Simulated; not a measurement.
Values are calculated unless marked as measured or tabulated.
Species: Tc4+. Configuration: [Kr] 4d3.

Level of theory: scalar-relativistic Kohn-Sham, PBE, spin-polarised, spherical densities, point nucleus; open shells are filled with parallel spins first (spin-orbit coupling, left out, can overturn this in heavy ions) (a radial shooting solver on a logarithmic mesh with Libxc functionals).

Energy parts (hartree):
part                        energy
total                  -4282.22329
kinetic                 4421.97686
electron-nucleus      -10253.15766
Hartree                 1675.85651
exchange-correlation    -126.89900

Orbitals (lengths in bohr, moments of r in powers of bohr):
orbital  occ.  eigenvalue (hartree)   <1/r>      <r^4>
1s up       1             -768.6566   44.71  6.519e-06
1s down     1             -768.6570   44.71  6.519e-06
2s up       1             -111.1783   10.09   0.001197
2s down     1             -111.1603   10.09   0.001197
2p up       3             -99.68380   9.793  0.0008578
2p down     3             -99.67038   9.794  0.0008575
3s up       1             -20.80160   3.481    0.06026
3s down     1             -20.79245   3.481    0.06018
3p up       3             -17.02962   3.313    0.06605
3p down     3             -17.01918   3.313    0.06590
3d up       5             -10.93035   3.084    0.07001
3d down     5             -10.91383   3.084    0.06965
4s up       1              -4.41814   1.305      2.259
4s down     1              -4.32606   1.313      2.230
4p up       3              -3.36883   1.175      3.382
4p down     3              -3.26996   1.182      3.364
4d up       3              -1.84807  0.9124      9.550
4d down     0              -1.74551  0.9109      9.943
5s up       0              -1.42083  0.5423      60.69
5s down     0              -1.35287  0.5360      62.56
5p up       0              -1.14608  0.4770      100.1

The highest occupied level is 4d up at -50.288 eV. The density falls to 0.001 e/bohr^3 at r = 3.02 bohr. Summed over all electrons, <r^2> = 22.22 bohr^2, which gives a Langevin (diamagnetic) susceptibility term of -17.6 x 10^-6 cm^3/mol. Spin moment in Bohr magnetons: 3. For comparison, the ionisation energy in NIST's Atomic Spectra Database is 57 eV (theoretical). In exact Kohn-Sham theory the highest level is minus the ionisation energy, but local and semilocal functionals leave it too shallow, through self-interaction and a potential that decays too fast; potentials with the right tail come closer.

Cost: the calculation behind this needed 0.21 s of wall time on one thread of Arm Neoverse V1. The host was shared, so the time is rough.
